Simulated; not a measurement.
All-electron atom: V3+ in [Ar] 3d2. Method: scalar-relativistic Kohn-Sham, PW91, spin-unpolarised, spherical densities, finite nucleus; Fermi nuclear charge, rms radius 3.6002 fm; computed with a radial shooting solver on a logarithmic mesh with Libxc functionals.

Normalised radial functions P(r) = r R(r), r in bohr:

r              2s       3s      3d
0.004485   0.2699   0.1019  0.0000
0.005056   0.2997   0.1132  0.0000
0.005747   0.3344   0.1263  0.0000
0.006479   0.3699   0.1397  0.0000
0.007306   0.4081   0.1541  0.0000
0.008237   0.4491   0.1696  0.0001
0.009287   0.4928   0.1860  0.0001
0.01047    0.5388   0.2034  0.0001
0.01181    0.5868   0.2214  0.0001
0.01331    0.6363   0.2400  0.0002
0.01501    0.6863   0.2587  0.0003
0.01692    0.7358   0.2772  0.0004
0.01908    0.7833   0.2950  0.0006
0.02151    0.8273   0.3112  0.0008
0.02426    0.8653   0.3251  0.0011
0.02735    0.8949   0.3357  0.0015
0.03083    0.9130   0.3417  0.0021
0.03477    0.9162   0.3419  0.0030
0.03951    0.8989   0.3339  0.0042
0.04455    0.8590   0.3171  0.0059
0.05023    0.7921   0.2897  0.0080
0.05664    0.6947   0.2503  0.0110
0.06386    0.5636   0.1978  0.0150
0.072      0.3972   0.1316  0.0204
0.08118    0.1954   0.0518  0.0274
0.09153   -0.0394  -0.0402  0.0367
0.1032    -0.3023  -0.1419  0.0487
0.1164    -0.5848  -0.2492  0.0642
0.1312    -0.8752  -0.3561  0.0839
0.1479    -1.1587  -0.4551  0.1086
0.1668    -1.4184  -0.5372  0.1391
0.188     -1.6360  -0.5922  0.1762
0.212     -1.7945  -0.6103  0.2206
0.239     -1.8801  -0.5827  0.2726
0.2717    -1.8822  -0.4960  0.3365
0.3063    -1.8000  -0.3592  0.4037
0.3454    -1.6446  -0.1725  0.4767
0.3894    -1.4322   0.0540  0.5535
0.4391    -1.1849   0.3042  0.6313
0.495     -0.9279   0.5570  0.7067
0.5582    -0.6849   0.7892  0.7759
0.6293    -0.4740   0.9780  0.8345
0.7096    -0.3055   1.1038  0.8774
0.8       -0.1820   1.1550  0.9005
0.902     -0.0994   1.1301  0.9011
1.017     -0.0493   1.0382  0.8783
1.147     -0.0220   0.8968  0.8332
1.293     -0.0087   0.7279  0.7683
1.458     -0.0030   0.5539  0.6873
1.644     -0.0009   0.3937  0.5949
1.868     -0.0002   0.2522  0.4902
2.106     0.0000   0.1529  0.3927
2.375     0.0000   0.0850  0.3014
2.677     0.0000   0.0430  0.2206
3.019     0.0000   0.0195  0.1524
3.404     0.0000   0.0078  0.0978
3.838     0.0000   0.0027  0.0573
4.327     0.0000   0.0008  0.0305

2s: eigenvalue -637.82 eV, 1 radial node at r = 0.0898 bohr, <r> = 0.308 bohr, 90 % of the charge inside 0.479 bohr. 3s: eigenvalue -103.85 eV, 2 radial nodes at r = 0.0870, 0.379 bohr, <r> = 0.937 bohr, 90 % of the charge inside 1.40 bohr. 3d: eigenvalue -37.069 eV, 0 radial nodes, <r> = 1.18 bohr, 90 % of the charge inside 1.96 bohr.

Timing: the calculation behind this took 0.09 s of wall time on one thread (processor not recorded).
